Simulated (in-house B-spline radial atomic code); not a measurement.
Settings and results of a run for Fl+. Level of theory: scalar-relativistic (X2C) TPSSh, spin-polarised, spherical fractional occupations, Fermi nucleus of rms radius 6.10357 fm; calculated with a radial B-spline atomic code at the basis-set limit.

Command:
```bash
python run_scf.py task.json out
```
Settings (nuclear radius in fm, mass in u):
```
Z                114
configuration    [Rn] 5f14 6d10 7s2 7p1
hamiltonian      x2c
method           tpssh
spin_polarised   True
nucleus          fermi
rms_radius       6.10357
atomic_mass      290.19187
speed_of_light   137.035999084
```

Output (hartree, bohr):
```
 radial grid: 80 intervals, B-splines of order 8, outer radius 60 bohr

 iter        energy (Eh)    residual
    1      -49360.228681    1.83e-01
    2      -49360.239575    2.40e-03
    3      -49360.239612    8.34e-04
    4      -49360.239613    3.83e-04
    5      -49360.239614    4.19e-05
    6      -49360.239614    2.27e-05
    7      -49360.239614    1.30e-05
    8      -49360.239614    6.93e-06
    9      -49360.239614    1.66e-06
   10      -49360.239614    7.04e-07

 total energy                    -49360.23961
 kinetic                           71916.2797
 electron-nucleus                -138102.1720
 Hartree                           17568.5698
 exact exchange                      -72.8808
 exchange-correlation               -670.0363

 orbital      occ     eigenvalue          <r>       <r^2>       <1/r>       r_max
 1s up      1.000     -7374.6930   0.00840272  0.00010864     247.702    0.003853
 1s down    1.000     -7374.6926   0.00840272  0.00010864     247.702    0.003853
 2s up      1.000     -1514.2551    0.0384869  0.00183627     62.4639     0.03277
 2s down    1.000     -1514.2551    0.0384869  0.00183627     62.4638     0.03277
 2p up      3.000     -1143.9405     0.039289  0.00192327      33.833     0.02974
 2p down    3.000     -1143.9403     0.039289  0.00192327      33.833     0.02974
 3s up      1.000      -408.4301     0.103227   0.0123891      20.663     0.09631
 3s down    1.000      -408.4299     0.103228   0.0123891      20.663     0.09631
 3p up      3.000      -309.5981     0.112461   0.0148302     13.2872      0.1042
 3p down    3.000      -309.5979     0.112461   0.0148302     13.2872      0.1042
 3d up      5.000      -243.4996     0.105787   0.0130793     11.3271     0.08736
 3d down    5.000      -243.4995     0.105787   0.0130793     11.3271     0.08736
 4s up      1.000      -118.2408     0.221858    0.055828     8.43134      0.2141
 4s down    1.000      -118.2406     0.221858    0.055828     8.43133      0.2141
 4p up      3.000       -86.0929      0.24826   0.0702245      5.9882      0.2387
 4p down    3.000       -86.0927      0.24826   0.0702244      5.9882      0.2387
 4d up      5.000       -61.3356     0.259363   0.0773915      5.1564       0.244
 4d down    5.000       -61.3354     0.259363   0.0773913      5.1564       0.244
 5s up      1.000       -31.5137     0.438532    0.215331     3.77361      0.4263
 5s down    1.000       -31.5132     0.438534    0.215333     3.77358      0.4263
 5p up      3.000       -20.7293     0.504573    0.285868     2.82793      0.4858
 5p down    3.000       -20.7289     0.504572    0.285864     2.82791      0.4859
 4f up      7.000       -40.0370      0.24612   0.0697481     4.75062      0.2052
 4f down    7.000       -40.0368      0.24612   0.0697479     4.75062      0.2052
 5d up      5.000       -11.7500     0.572905    0.371637     2.35883      0.5382
 5d down    5.000       -11.7496     0.572887    0.371614      2.3589      0.5382
 6s up      1.000        -6.2651     0.888324    0.879248      1.6534      0.8395
 6s down    1.000        -6.2635     0.888426    0.879463     1.65323      0.8396
 6p up      3.000        -3.2554      1.09872     1.35094     1.21631       1.009
 6p down    3.000        -3.2544      1.09852     1.35011     1.21628       1.009
 5f up      7.000        -3.9272      0.67391    0.526366     1.92319      0.5892
 5f down    7.000        -3.9265     0.673889    0.526335     1.92326      0.5892
 6d up      5.000        -0.9231      1.54459       2.738    0.839618       1.297
 6d down    5.000        -0.9172      1.53424      2.6965     0.84442       1.295
 7s up      1.000        -0.8495      2.14887     5.17993    0.611568       1.895
 7s down    1.000        -0.8262      2.13105      5.0972     0.61855       1.884
 7p up      1.000        -0.3468      3.16711     11.3956    0.395296       2.671
```


Caution: exact exchange at fractional occupations of open shells leaves self-interaction of up to several eV.

One-electron X2C: radii and densities carry no picture-change correction, so inner-shell <1/r> comes out high (for 1s by about 2 % at Z = 33, 5 % at 54, 10 % at 75, 30 % at 118) and <r> low.

Run time: the calculation behind this needed 0.54 s (wall time) on one thread (processor not recorded).
